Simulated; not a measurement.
Task: Coulomb parameter of the 5f shell of the thorium ion Th+ in the model configuration [Rn] 5f0.5 6d1 7s1.5, as a second difference U = [E(n + 0.5) + E(n - 0.5) - 2 E(n)] / (0.5)^2 with all orbitals relaxed. "Bare": the charge of the atom changes with n. "Screened": the 7s shell takes up the change at fixed total charge, which measures U(5f,5f) + U(7s,7s) - 2 U(5f,7s). All-electron calculation, scalar-relativistic Kohn-Sham, LDA (Slater exchange, Perdew-Wang correlation), spin-unpolarised, spherical densities, finite nucleus; Fermi nuclear charge, rms radius 5.7848 fm. Program: a radial shooting solver on a logarithmic mesh with Libxc functionals. Estimate both.

Result: U(bare) = 10.651 eV, U(screened by 7s) = 3.032 eV, against the Slater integral F0(5f,5f) = 15.442 eV with frozen orbitals.

Timing: 5 timed runs behind this took 0.22 to 0.25 s of wall time each (median 0.23 s), on one thread (processor not recorded).
